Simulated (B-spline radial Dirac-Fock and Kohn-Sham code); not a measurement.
# Auger decay of the 3p1/2 hole in No⁺

System: nobelium as No⁺, 1s2 2s2 2p6 3s2 3p6 3d10 4s2 4p6 4d10 4f14 5s2 5p6 5d10 5f14 6s2 6p6 7p1 (not the ground configuration).

Model: one-electron (LDA, Dirac) transition rates at Dirac-Fock energies. Program: a radial B-spline solver. Kinetic energies are configuration averages from the vacuum level; the two-hole energies are estimated from single-hole states.

| transition | kinetic energy (eV) | width (meV) | share (%) |
| --- | --- | --- | --- |
| M2-M4N1 | 37.96 | 830 | 5.0 |
| M2-M4N2 | 245.7 | 863 | 5.1 |
| M2-M5N2 | 530.7 | 970 | 5.8 |
| M2-M4N3 | 673.6 | 397 | 2.4 |
| M2-M3N6 | 818.6 | 456 | 2.7 |
| M2-M3N7 | 840.7 | 344 | 2.1 |
| M2-M4N5 | 1072.1 | 572 | 3.4 |
| M2-M4N6 | 1502.1 | 2660 | 15.9 |
| M2-M4N7 | 1520.6 | 4230 | 25.3 |
| M2-M4O7 | 2174.2 | 402 | 2.4 |

Coster-Kronig rates are the weakest part of this model and often come out 1.5 to 2.5 times too large. The listed channels hold 70 % of the non-radiative rate. Summed by principal shells, of 16.8 eV in all: MMN 75.8 %, MMO 11.5 %, MNN 8.5 %, MNO 2.9 %, MMP 0.8 %, MNP 0.3 %.

Values without a named source are computed, but for edge energies of neutral atoms, which are taken from tables.
